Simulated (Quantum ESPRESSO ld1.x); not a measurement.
Input (ld1.x (Quantum ESPRESSO 7.5)):

```
 &input
    zed=23.0,
    iswitch=1,
    rel=1,
    dft='SLA-VWN',
    config='[Ar] 3d1 4s2 4p2',
    verbosity='high',
    prefix='ld1',
    max_out_wfc=37,
    file_charge='ld1.rho',
 /
```

Standard output:

```
     Program LD1 v.7.5 starts

     --------------------------- All-electron run ----------------------------

     scalar relativistic calculation

     atomic number is 23.00
     dft =SLA-VWN   lsd =0 sic =0 latt =0  beta=0.20 tr2=1.0E-14
     Exchange-correlation= SLA-VWN
                           (   1   2   0   0   0   0   0)
     mesh =1969 r(mesh) = 100.33412 a.u. xmin = -8.00 dx = 0.00800
     1 Ry =  13.60569312 eV, c = 137.03599908

     n l     nl                  e(Ry)          e(Ha)          e(eV)
     1 0     1S 1( 2.00)    -394.404398545    -197.202199273  -5366.1452130
     2 0     2S 1( 2.00)     -45.429782142     -22.714891071   -618.1036745
     2 1     2P 1( 6.00)     -38.194289014     -19.097144507   -519.6597754
     3 0     3S 1( 2.00)      -6.165580594      -3.082790297    -83.8869975
     3 1     3P 1( 6.00)      -4.226830128      -2.113415064    -57.5089536
     3 2     3D 1( 1.00)      -1.265341286      -0.632670643    -17.2158452
     4 0     4S 1( 2.00)      -0.618765683      -0.309382842     -8.4187360
     4 1     4P 1( 2.00)      -0.273590894      -0.136795447     -3.7223937

     final scf error:  8.9E-15 reached in  28 iterations

     Etot =   -1892.912314 Ry,    -946.456157 Ha,  -25754.384057 eV

     Ekin =    1909.515506 Ry,     954.757753 Ha,   25980.281983 eV
     Encl =   -4488.162286 Ry,   -2244.081143 Ha,  -61064.558752 eV
     Eh   =     770.859943 Ry,     385.429972 Ha,   10488.083829 eV
     Exc  =     -85.125477 Ry,     -42.562739 Ha,   -1158.191118 eV

     normalization and overlap integrals

     s(1S/1S) =  1.000000  <r> =   0.0666  <r2> =    0.0060  r(max) =   0.0435
     s(1S/2S) = -0.002406
     s(1S/3S) = -0.000897
     s(1S/4S) = -0.000300
     s(2S/2S) =  1.000000  <r> =   0.3091  <r2> =    0.1129  r(max) =   0.2568
     s(2S/3S) = -0.000500
     s(2S/4S) = -0.000163
     s(2P/2P) =  1.000000  <r> =   0.2746  <r2> =    0.0929  r(max) =   0.2086
     s(2P/3P) = -0.000398
     s(2P/4P) = -0.000108
     s(3S/3S) =  1.000000  <r> =   0.9301  <r2> =    0.9955  r(max) =   0.8126
     s(3S/4S) = -0.000095
     s(3P/3P) =  1.000000  <r> =   0.9816  <r2> =    1.1295  r(max) =   0.8324
     s(3P/4P) = -0.000066
     s(3D/3D) =  1.000000  <r> =   1.1521  <r2> =    1.6649  r(max) =   0.8257
     s(4S/4S) =  1.000000  <r> =   2.7994  <r2> =    8.9697  r(max) =   2.3929
     s(4P/4P) =  1.000000  <r> =   3.5268  <r2> =   14.4751  r(max) =   2.8763

     ------------------------ End of All-electron run ------------------------
```

Run on one thread of a shared host, so times are rough (Intel(R) Xeon(R) Processor @ 2.60GHz): 0.66 s of CPU time, 0.69 s wall, 28 iterations on 1969 mesh points.
